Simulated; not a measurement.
# Abstraction of H: GaH2(NH2) + SiH3Te → GaH(NH2) + SiH3(TeH)

Species: GaH2(NH2), singlet; SiH3Te `[SiH3][Te]`, doublet; GaH(NH2), doublet; SiH3(TeH), singlet. A radical takes H: the energy is the difference in strength between the Ga–H bond broken and the Te–H bond made.

Shapes, held fixed at every level: PBE0-D4/def2-TZVP. Flexible molecules stand in one conformer, not always the lowest. Programs: an electronic-structure code. The zero-point and thermal change to 298 K, harmonic and unscaled (PBE0-D4/def2-TZVP), is -2.2 kJ/mol.

Question: Estimate ΔH(298 K) of this reaction.

Answer: The highest level, CCSD(T)/def2-TZVPP, gives ΔH(298 K) = +54.4 kJ/mol; the levels span +46.4 to +58.5. The column of differences is taken from that level and isn't an error. No measured value is set beside it here. Open shells run unrestricted. For atoms past krypton def2 sets carry core potentials with scalar relativity. Relativity is left out for Ga. Outer-core shells of Ga, Te are correlated in most correlated rows, in sets that cover them unevenly. Core time is wall time times threads, on shared x86 and Arm servers, and rough.

```tsv
level	kind	ΔH(298 K) (kJ/mol)	less CCSD(T)/def2-TZVPP	core time (sum over the molecules)
r2SCAN-D4/def2-TZVPP	meta-GGA	+47.1	-7.3	76 s
BHLYP-D4/def2-TZVPP	global hybrid	+58.4	+4.0	28 s
PBE0-D4/def2-TZVPP	global hybrid	+46.4	-8.0	34 s
r2SCAN0-D4/def2-TZVPP	global hybrid	+51.2	-3.2	58 s
B2PLYP/def2-TZVPP	double hybrid	+52.2	-2.2	45 s
CCSD/def2-TZVPP	coupled cluster or CI	+58.5	+4.1	–
CCSD(T)/def2-TZVPP	coupled cluster or CI	+54.4	0.0	2.9 min
```

Run times: 28 timed runs behind this (inputs of 5 to 6 atoms) took 0.45 to 80 s of wall time each (median 4.1 s), on 2 to 4 threads of AMD EPYC 7R13 or AMD EPYC 9R45 (where recorded), plus one NVIDIA H100 GPU for 2 of the runs. Some hosts and some GPUs were shared, so the times are rough. The program was a development build.
